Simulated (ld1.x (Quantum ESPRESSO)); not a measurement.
## zinc (Zn) TM: all-electron and pseudo phase curves

Zn (Z = 30), norm-conserving Troullier–Martins (Kleinman–Bylander form), made with ld1.x (Quantum ESPRESSO) 7.5 (PBE, scalar-relativistic). Core [Ar], reference 3d10 4s1 4p0 (charge +1). Waves: 4p (bound, empty): rc 2.65 bohr; 3d (bound): rc 0.95 bohr; 4f channel at 0.5 Ry: rc 2.05 bohr; 4s (bound): rc 1.95 bohr. Local part: the s channel. Core correction: Bessel-smoothed model core, default radius (core density twice the valence density).

The phase is arctan(r·u′/u) with u = r·R(r), unwrapped; energies in Ry, scanned from -3 to 5 Ry. A pole is an energy at which the radial function vanishes at the test radius. The pseudo phase is shifted by a multiple of π to meet the all-electron one at the reference energy, and phase errors are pseudo minus all-electron; the curves can meet again beyond the range given. Levels narrower than the energy grid can be missing from the lists of poles.

```csv
channel,radius (bohr),reference energy (Ry),"poles, all-electron","poles, pseudo",unbroken range about the reference energy with phases within 0.05 rad,phase error 1 Ry above the reference energy (rad)
s,2.91,-1.03,-0.26,"-0.27, 4.85",below 1.5,-0.002
p,2.91,-0.57,0.67,0.66,the whole range,-0.001
d,2.91,-1.45,"-1.42, 2.37","-1.42, 2.88",below 0.0,+0.016
f,2.91,0.50,3.48,3.49,the whole range,+0.001
```

Phases in the d channel:

| E (Ry) | all-electron | pseudo |
| --- | --- | --- |
| -3.00 | 1.360 | 1.361 |
| -2.52 | 1.337 | 1.337 |
| -2.04 | 1.300 | 1.301 |
| -1.56 | 1.110 | 1.113 |
| -1.08 | -1.861 | -1.857 |
| -0.60 | -1.975 | -1.964 |
| -0.12 | -2.182 | -2.144 |
| 0.36 | -2.833 | -2.638 |
| 0.84 | -4.026 | -3.777 |
| 1.32 | -4.454 | -4.344 |
| 1.80 | -4.612 | -4.540 |
| 2.28 | -4.699 | -4.637 |
| 2.76 | -4.764 | -4.699 |
| 3.24 | -4.826 | -4.747 |
| 3.72 | -4.905 | -4.791 |
| 4.20 | -5.041 | -4.837 |
| 4.68 | -5.426 | -4.897 |

Cost: the calculation behind this took 1.3 s of wall time on one thread (processor not recorded).
